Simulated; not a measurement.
Ionisation ladder of plutonium, from Pu LXXI to Pu LXXXI. Each ion is in the ground configuration listed by NIST, and IE = E(next ion) - E(this ion). Method: scalar-relativistic Kohn-Sham, PBEsol, spin-polarised, spherical densities, finite nucleus; open shells are filled with parallel spins first (spin-orbit coupling, left out, can overturn this in heavy ions); Fermi nuclear charge, rms radius 5.8948 fm; computed with a radial shooting solver on a logarithmic mesh with Libxc functionals.

species     configuration  E (hartree)  IE, Delta-SCF (eV)  IE, NIST (eV)    kind  error (eV)
Pu LXXI          [Ar] 3d6  -24382.5308              8614.8           8540  theory       +74.8
Pu LXXII         [Ar] 3d5  -24065.9424              8841.5           8710  theory      +131.5
Pu LXXIII        [Ar] 3d4  -23741.0232              9023.7           9130  theory      -106.3
Pu LXXIV         [Ar] 3d3  -23409.4075              9206.8           9310  theory      -103.2
Pu LXXV          [Ar] 3d2  -23071.0654              9390.4           9520  theory      -129.6
Pu LXXVI         [Ar] 3d1  -22725.9742              9574.4           9700  theory      -125.6
Pu LXXVII            [Ar]  -22374.1226             10532.3          10230  theory      +302.3
Pu LXXVIII   [Ne] 3s2 3p5  -21987.0673             10695.2          10390  theory      +305.2
Pu LXXIX     [Ne] 3s2 3p4  -21594.0264             10855.1          10570  theory      +285.1
Pu LXXX      [Ne] 3s2 3p3  -21195.1101             11065.8          10730  theory      +335.8
Pu LXXXI     [Ne] 3s2 3p2  -20788.4502             11231.6          12060  theory      -828.4

Reference values: NIST Atomic Spectra Database (exp. = measured, semi-emp. = semi-empirical, theory = theoretical value adopted there). The ionisation energy per charge of the ion left behind rises most, in proportion, at Pu LXXVII ([Ar]), from 125.98 to 136.78 eV. Open shells are spherical and high-spin; term and fine-structure splittings are not resolved. Spin-orbit splitting is averaged out at the scalar-relativistic level.

Time and hardware: 12 timed runs behind this needed 0.14 to 4.9 s of wall time each (median 0.16 s), on one thread (processor not recorded).
